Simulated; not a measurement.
The numbers below are computed, except where a source is named.
Ra II, 87 electrons, occupied as [Xe] 4f14 5d10 6s1 6p6 7s1 6d1 (not the ground configuration).

Code: a radial shooting solver on a logarithmic mesh with Libxc functionals. Model: Dirac Kohn-Sham, LDA (Slater exchange, Perdew-Zunger correlation), spin-unpolarised, spherical densities, finite nucleus; open shells are shared between the two j in proportion to 2j + 1; Fermi nuclear charge, rms radius 5.7211 fm.

Energy parts (hartree):
| part | energy |
|---|---|
| total | -25024.3851 |
| kinetic | 29932.5910 |
| electron-nucleus | -63945.3052 |
| Hartree | 9416.5227 |
| exchange-correlation | -428.1937 |

Orbitals (lengths in bohr, moments of r in powers of bohr):
| orbital | occ. | eigenvalue (hartree) | <r^4> |
|---|---|---|---|
| 1s1/2 | 2 | -3815.794 | 2.483e-07 |
| 2s1/2 | 2 | -700.9834 | 0.00003444 |
| 2p1/2 | 2 | -675.6792 | 0.00001990 |
| 2p3/2 | 4 | -562.7936 | 0.00003511 |
| 3s1/2 | 2 | -174.1329 | 0.001230 |
| 3p1/2 | 2 | -162.4961 | 0.001050 |
| 3p3/2 | 4 | -136.8059 | 0.001590 |
| 3d3/2 | 4 | -117.8006 | 0.001019 |
| 3d5/2 | 6 | -112.4679 | 0.001151 |
| 4s1/2 | 2 | -42.97019 | 0.02572 |
| 4p1/2 | 2 | -37.78024 | 0.02647 |
| 4p3/2 | 4 | -31.23022 | 0.03896 |
| 4d3/2 | 4 | -22.80208 | 0.04226 |
| 4d5/2 | 6 | -21.58478 | 0.04717 |
| 4f5/2 | 6 | -10.54022 | 0.05617 |
| 4f7/2 | 8 | -10.23749 | 0.05935 |
| 5s1/2 | 2 | -9.24936 | 0.5073 |
| 5p1/2 | 2 | -7.30920 | 0.6302 |
| 5p3/2 | 4 | -5.85997 | 0.9451 |
| 5d3/2 | 4 | -3.03192 | 1.812 |
| 5d5/2 | 6 | -2.82545 | 2.055 |
| 6s1/2 | 1 | -1.61665 | 13.35 |
| 6p1/2 | 2 | -1.08573 | 22.72 |
| 6p3/2 | 4 | -0.85909 | 36.86 |
| 7s1/2 | 1 | -0.32122 | 490.1 |
| 6d3/2 | 0.4 | -0.28726 | 232.0 |
| 6d5/2 | 0.6 | -0.27149 | 269.7 |

The highest occupied level is 6d5/2 at -7.387 eV. The electron density at the nucleus is 4.415e+06 e/bohr^3. Summed over all electrons, <r^2> = 84.43 bohr^2, which gives a Langevin (diamagnetic) susceptibility term of -66.9 x 10^-6 cm^3/mol.

The run behind this took 0.27 s of wall time on one thread (processor not recorded).
